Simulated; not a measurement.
Q: Coulomb parameter of the 5f shell of the protactinium ion Pa3+ in the model configuration [Rn] 5f0.5 7s1.5, as a second difference U = [E(n + 0.5) + E(n - 0.5) - 2 E(n)] / (0.5)^2 with all orbitals relaxed. "Bare": the charge of the atom changes with n. "Screened": the 7s shell takes up the change at fixed total charge, which measures U(5f,5f) + U(7s,7s) - 2 U(5f,7s). Calculated with a radial shooting solver on a logarithmic mesh with Libxc functionals: scalar-relativistic Kohn-Sham, LDA (Slater exchange, Perdew-Wang correlation), spin-unpolarised, spherical densities, finite nucleus; Fermi nuclear charge, rms radius 5.6995 fm. Estimate both.

A: U(bare) = 14.006 eV, U(screened by 7s) = 3.879 eV, against the Slater integral F0(5f,5f) = 18.032 eV with frozen orbitals.

Cost: 5 timed runs behind this took 0.16 to 0.18 s of wall time each (median 0.17 s), on one thread (processor not recorded).
